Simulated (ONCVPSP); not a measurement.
**berkelium, ONCV: configuration errors across variants**

berkelium (Bk), optimised norm-conserving Vanderbilt (ONCV), made with ONCVPSP 4.0.1 (PBE, scalar-relativistic). Core [Xe] 4f14 5d10, reference 5f9 6s2 6p6 6d0.5 7s1.5. Waves: 6s+7s: rc 2.30 bohr, ncon 3, nbas 7, qcut 6 1/bohr, 2 projectors; 6p: rc 2.35 bohr, ncon 5, nbas 10, qcut 4.7 1/bohr, 2 projectors, debl 2.3 Ha; 6d: rc 3.20 bohr, ncon 5, nbas 10, qcut 3.4 1/bohr, 2 projectors, debl 1.1 Ha; 5f: rc 1.50 bohr, ncon 5, nbas 10, qcut 11.2 1/bohr, 2 projectors, debl 3.4 Ha. Local part: polynomial inside 1.15 bohr (lpopt 3, dvloc0 3 Ha). Core correction: none.

All-electron excitation energies from the reference (eV): (1) 5f9 6s2 6p6 6d0 7s2 -1.521; (2) 5f9 6s2 6p6 6d0 7s1 5.004; (3) 5f9 6s2 6p6 6d0 7s1.5 1.078.

1 further variants failed, have other tests or too few solved ones, and are left out.

A true bound ghost makes a file unfit for plane-wave use even where its test errors are small: the radial tests pick states by their node count and pass the ghost by.

Errors AE − PS in meV (a dash: test not solved or not reliable):

| change | (1) | (2) | (3) | bound ghosts | GHOST(+) flags above zero |
| --- | --- | --- | --- | --- | --- |
| base | +1.2 | -3.5 | -0.7 | s | p, d |
| f: debl 1.25 | +1.2 | -3.5 | -0.7 | s | p, d |
| d: nbas 9 | +1.1 | -3.6 | -0.8 | s | p, d |
| f: qcut 11.9 | +1.2 | -3.5 | -0.8 | s | p, d |

Task: Give the same row for: local potential polynomial inside 1.15 bohr (lpopt 3, dvloc0 -0.5 Ha).

Result: +1.1, -3.7, -0.8; bound ghosts: s; GHOST(+) flags above zero: p, d.

Timing: 5 timed runs behind this needed 6.9 to 7 s of wall time each (median 7 s), on one thread (processor not recorded).
